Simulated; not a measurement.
Reaction (isomerisation): `C[SiH2][AlH][F]` → `F[SiH2][CH2][AlH2]`

Isolated molecules relaxed with PBE0-D4/def2-TZVP; ΔE leaves out vibrations. CCSD(T)/CBS adds triple-zeta CCSD(T) − MP2 to the extrapolated MP2 energy (def2 sets, frozen cores). DFT in def2-TZVPP. Each species was taken in one conformer, which may not be the lowest.

| level | ΔE (kJ/mol) |
| --- | --- |
| ωB97M-V | 30.7 |
| LC-ωPBE | 42.0 |
| CCSD(T)/def2-TZVPP | 38.6 |
| HF/CBS(def2) | 27.6 |

Problem. What does CCSD(T)/CBS give? (Estimate.)

Solution. The calculation gave: +38.1 kJ/mol. The listed levels differ from it by -7.4, 3.9, 0.5, -10.5 kJ/mol.

Largest T1 diagnostic among the species: 0.012.

From BLYP to BHLYP (50 % exact exchange), in def2-TZVPP and without D4, ΔE moves by −12.6 kJ/mol. At CCSD(T), def2-SVP lies +15.4 kJ/mol from the extrapolated value and def2-TZVPP +0.4 kJ/mol.

CCSD(T)/CBS has its own doubt, a few kJ/mol and more with outer-core shells, so smaller differences from it don't rank the levels.

Wall times of runs on species here (10 atoms): CCSD(T)/def2-SVP single point (2 runs), 3.6 s each; PBE0-D4/def2-TZVP vibrational analysis (2 runs), 2.8 to 2.9 min each. They ran on 2 threads of Arm Neoverse V1. The hosts were shared, so the times are rough. The program was a development build.
